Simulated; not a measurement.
Values are calculated unless marked as measured or tabulated.
Trend from Ac4+ to Lr4+: ionisation energy by Delta-SCF between NIST ground configurations, and size. Level of theory: scalar-relativistic Kohn-Sham, BLYP, spin-polarised, spherical densities, finite nucleus; open shells are filled with parallel spins first (spin-orbit coupling, left out, can overturn this in heavy ions); Fermi nuclear charge, rms radius of each element as measured or else 0.836 A^(1/3) + 0.57 fm (a radial shooting solver on a logarithmic mesh with Libxc functionals).

| species | configuration | configuration of the ion | IE (eV) | NIST (eV) | kind | -e(HOMO) (eV) | outermost | <r> outermost (bohr) | r at 0.001 e/bohr^3 (bohr) |
|---|---|---|---|---|---|---|---|---|---|
| Ac4+ | [Hg] 6p5 | [Hg] 6p4 | 57.455 | 55 | theory | 51.903 (6p) | 6p | 1.88 | 3.54 |
| Th4+ | [Rn] | [Hg] 6p5 | 60.589 | 58 | theory | 54.825 (6p) | 6p | 1.81 | 3.51 |
| Pa4+ | [Rn] 5f1 | [Rn] | 45.367 | 44.3 | theory | 38.028 (5f) | 6p | 1.77 | 3.48 |
| U4+ | [Rn] 5f2 | [Rn] 5f1 | 47.623 | 46 | theory | 40.093 (5f) | 6p | 1.74 | 3.44 |
| Np4+ | [Rn] 5f3 | [Rn] 5f2 | 49.760 | 48 | theory | 42.042 (5f) | 6p | 1.70 | 3.40 |
| Pu4+ | [Rn] 5f4 | [Rn] 5f3 | 51.800 | 49 | theory | 43.896 (5f) | 6p | 1.67 | 3.37 |
| Am4+ | [Rn] 5f5 | [Rn] 5f4 | 53.752 | 50 | theory | 45.667 (5f) | 6p | 1.65 | 3.33 |
| Cm4+ | [Rn] 5f6 | [Rn] 5f5 | 55.628 | 51 | theory | 47.366 (5f) | 6p | 1.62 | 3.30 |
| Bk4+ | [Rn] 5f7 | [Rn] 5f6 | 57.436 | 56 | theory | 49.001 (5f) | 6p | 1.60 | 3.26 |
| Cf4+ | [Rn] 5f8 | [Rn] 5f7 | 54.860 | 52 | theory | 46.513 (5f) | 6p | 1.57 | 3.23 |
| Es4+ | [Rn] 5f9 | [Rn] 5f8 | 56.765 | 54 | theory | 48.244 (5f) | 6p | 1.54 | 3.20 |
| Fm4+ | [Rn] 5f10 | [Rn] 5f9 | 58.603 | 55 | theory | 49.912 (5f) | 6p | 1.52 | 3.17 |
| Md4+ | [Rn] 5f11 | [Rn] 5f10 | 60.379 | 54 | theory | 51.521 (5f) | 6p | 1.49 | 3.14 |
| No4+ | [Rn] 5f12 | [Rn] 5f11 | 62.098 | 60 | theory | 53.075 (5f) | 6p | 1.47 | 3.11 |
| Lr4+ | [Rn] 5f13 | [Rn] 5f12 | 63.762 | 56 | theory | 54.579 (5f) | 6p | 1.45 | 3.08 |

Reference values: NIST Atomic Spectra Database (exp. = measured, semi-emp. = semi-empirical, theory = theoretical value adopted there). Open shells are spherical and high-spin; term and fine-structure splittings are not resolved. Spin-orbit splitting is averaged out at the scalar-relativistic level.

Time and hardware: 30 timed runs behind this took 0.39 to 0.46 s of wall time each (median 0.43 s), on one thread (processor not recorded).
